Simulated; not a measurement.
Species: Pd4+. Configuration: [Ar] 3d10 4s1 4p6 4d7 (not the ground configuration). All-electron calculation, scalar-relativistic Kohn-Sham, SCAN, spin-polarised, spherical densities, finite nucleus; open shells are filled with parallel spins first (spin-orbit coupling, left out, can overturn this in heavy ions); meta-GGA in the generalised Kohn-Sham scheme; Fermi nuclear charge, rms radius 4.5318 fm. Program: a radial shooting solver on a logarithmic mesh with Libxc functionals.

Normalised radial functions P(r) = r R(r), r in bohr:

| r | 3d up | 3d down | 4p up |
|---|---|---|---|
| 0.001088 | 0.0000 | 0.0000 | 0.0008 |
| 0.001237 | 0.0000 | 0.0000 | 0.0010 |
| 0.001417 | 0.0000 | 0.0000 | 0.0013 |
| 0.001611 | 0.0000 | 0.0000 | 0.0017 |
| 0.001845 | 0.0000 | 0.0000 | 0.0021 |
| 0.002097 | 0.0000 | 0.0000 | 0.0027 |
| 0.002384 | 0.0000 | 0.0000 | 0.0034 |
| 0.002731 | 0.0001 | 0.0001 | 0.0043 |
| 0.003104 | 0.0001 | 0.0001 | 0.0054 |
| 0.003556 | 0.0001 | 0.0001 | 0.0069 |
| 0.004042 | 0.0002 | 0.0002 | 0.0086 |
| 0.004593 | 0.0003 | 0.0003 | 0.0108 |
| 0.005263 | 0.0004 | 0.0004 | 0.0137 |
| 0.005981 | 0.0006 | 0.0006 | 0.0172 |
| 0.006853 | 0.0008 | 0.0008 | 0.0218 |
| 0.007788 | 0.0012 | 0.0012 | 0.0272 |
| 0.008852 | 0.0017 | 0.0017 | 0.0339 |
| 0.01014 | 0.0025 | 0.0025 | 0.0427 |
| 0.01153 | 0.0036 | 0.0036 | 0.0528 |
| 0.01321 | 0.0052 | 0.0052 | 0.0660 |
| 0.01501 | 0.0074 | 0.0074 | 0.0809 |
| 0.01706 | 0.0105 | 0.0105 | 0.0987 |
| 0.01954 | 0.0151 | 0.0151 | 0.1211 |
| 0.02221 | 0.0212 | 0.0212 | 0.1456 |
| 0.02545 | 0.0302 | 0.0302 | 0.1755 |
| 0.02892 | 0.0419 | 0.0419 | 0.2070 |
| 0.03287 | 0.0578 | 0.0578 | 0.2412 |
| 0.03766 | 0.0808 | 0.0808 | 0.2797 |
| 0.0428 | 0.1099 | 0.1099 | 0.3160 |
| 0.04904 | 0.1508 | 0.1508 | 0.3520 |
| 0.05574 | 0.2011 | 0.2010 | 0.3801 |
| 0.06335 | 0.2652 | 0.2651 | 0.3985 |
| 0.07258 | 0.3511 | 0.3510 | 0.4021 |
| 0.08249 | 0.4503 | 0.4502 | 0.3850 |
| 0.09375 | 0.5686 | 0.5684 | 0.3432 |
| 0.1074 | 0.7150 | 0.7148 | 0.2674 |
| 0.1221 | 0.8698 | 0.8696 | 0.1651 |
| 0.1399 | 1.0472 | 1.0468 | 0.0261 |
| 0.159 | 1.2192 | 1.2188 | -0.1265 |
| 0.1807 | 1.3825 | 1.3821 | -0.2856 |
| 0.207 | 1.5329 | 1.5324 | -0.4426 |
| 0.2352 | 1.6377 | 1.6373 | -0.5566 |
| 0.2695 | 1.6949 | 1.6945 | -0.6167 |
| 0.3063 | 1.6865 | 1.6866 | -0.5956 |
| 0.3482 | 1.6130 | 1.6137 | -0.4884 |
| 0.3989 | 1.4673 | 1.4687 | -0.2825 |
| 0.4533 | 1.2785 | 1.2802 | -0.0183 |
| 0.5194 | 1.0444 | 1.0454 | 0.3070 |
| 0.5903 | 0.8144 | 0.8150 | 0.6110 |
| 0.6709 | 0.5974 | 0.5965 | 0.8734 |
| 0.7686 | 0.3993 | 0.3983 | 1.0669 |
| 0.8736 | 0.2546 | 0.2511 | 1.1457 |
| 1.001 | 0.1443 | 0.1403 | 1.1145 |
| 1.138 | 0.0768 | 0.0748 | 0.9950 |
| 1.293 | 0.0369 | 0.0359 | 0.8192 |
| 1.481 | 0.0150 | 0.0141 | 0.6092 |
| 1.684 | 0.0055 | 0.0052 | 0.4209 |
| 1.929 | 0.0016 | 0.0016 | 0.2590 |
| 2.192 | 0.0004 | 0.0004 | 0.1475 |
| 2.491 | 0.0001 | 0.0001 | 0.0750 |
| 2.854 | 0.0000 | 0.0000 | 0.0318 |
| 3.244 | 0.0000 | 0.0000 | 0.0123 |
| 3.717 | 0.0000 | 0.0000 | 0.0038 |
| 4.224 | 0.0000 | 0.0000 | 0.0010 |

3d up: eigenvalue -392.71 eV, 0 radial nodes, <r> = 0.357 bohr, 90 % of the charge inside 0.566 bohr. 3d down: eigenvalue -391.58 eV, 0 radial nodes, <r> = 0.357 bohr, 90 % of the charge inside 0.565 bohr. 4p up: eigenvalue -114.11 eV, 2 radial nodes at r = 0.143, 0.457 bohr, <r> = 1.01 bohr, 90 % of the charge inside 1.47 bohr.

Empty levels of this run are not shown, since the potential may be unsettled where no density lies.

The run behind this took 0.26 s on one thread of Intel Xeon Platinum 8259CL. The host was shared with other jobs.
